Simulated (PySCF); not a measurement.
# How methods differ on the ionisation energy of Ds(72+)

Ds(72+) [Kr] 4d2 [4d3/2^2, M_J = 2] → Ds(73+) [Kr] 4d1 [4d3/2^1, M_J = 3/2], as a difference of total energies. Computed with PySCF 2.14 in an even-tempered Gaussian basis (15 s from 15 bohr⁻², ratio 2.8; 14 p from 20 bohr⁻², ratio 2.8; 9 d from 20 bohr⁻², ratio 2.8; 3 f from 71 bohr⁻², ratio 3), with the two-component X2C-1e Hamiltonian. Correlated levels: [Ar] 3d10 frozen; the 86 highest virtual spinors dropped. "Screened" scales the spin-orbit matrix elements by Boettger's factors to mimic the two-electron term; Breit and QED terms are absent.

```tsv
method	ionisation energy (eV)
GHF (spin-free)	5413.7
GMP2 (spin-free)	5413.4
GHF (screened spin-orbit)	5497.2
GMP2 (screened spin-orbit)	5497.2
```

Breit and QED terms and the two-electron picture change are absent.

The spin-free rows relax to the high-spin LS determinant and lack the spin-orbit shift.

The labels give the starting determinants; with spin-orbit coupling the two ends relaxed to ⟨J²⟩ = 6.00, ⟨L²⟩ = 10.44, ⟨S²⟩ = 1.98 and ⟨J²⟩ = 3.75, ⟨L²⟩ = 6.53, ⟨S²⟩ = 1.28.

For comparison: 5500 ± 70 eV (theoretical estimate listed by NIST; NIST Atomic Spectra Database, ionization energies).
